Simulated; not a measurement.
Species: Cm+. Configuration: [Rn] 5f7 7s2. Calculated with a radial shooting solver on a logarithmic mesh with Libxc functionals: Dirac Kohn-Sham, PBEsol, spin-unpolarised, spherical densities, finite nucleus; open shells fill j = l - 1/2 first; Fermi nuclear charge, rms radius 5.8153 fm.

Unscreened Slater integrals over Kohn-Sham orbitals (eV). Large and small components are both included.

F0(7s1/2,7s1/2): 7.0575
F0(7s1/2,5f7/2): 8.8653
G3(7s1/2,5f7/2): 0.57038
F0(7s1/2,5f5/2): 8.8904
G3(7s1/2,5f5/2): 0.53397
F0(7s1/2,6p3/2): 8.5497
G1(7s1/2,6p3/2): 1.0711
F0(5f7/2,5f7/2): 19.977
F2(5f7/2,5f7/2): 9.7980
F4(5f7/2,5f7/2): 6.3532
F6(5f7/2,5f7/2): 4.6483
F0(5f7/2,5f5/2): 20.270
F2(5f7/2,5f5/2): 9.9537
F4(5f7/2,5f5/2): 6.4592
G2(5f7/2,5f5/2): 9.9402
G4(5f7/2,5f5/2): 6.4522
G6(5f7/2,5f5/2): 4.7230
F0(5f7/2,6p3/2): 15.838
F2(5f7/2,6p3/2): 6.9409
G2(5f7/2,6p3/2): 4.5842
G4(5f7/2,6p3/2): 3.3688
F0(5f5/2,5f5/2): 20.575
F2(5f5/2,5f5/2): 10.124
F4(5f5/2,5f5/2): 6.5767
F0(5f5/2,6p3/2): 15.971
F2(5f5/2,6p3/2): 6.8899
G2(5f5/2,6p3/2): 4.4071
G4(5f5/2,6p3/2): 3.2610
F0(6p3/2,6p3/2): 14.032
F2(6p3/2,6p3/2): 7.6582

The run behind this took 0.23 s of wall time on one thread (processor not recorded).
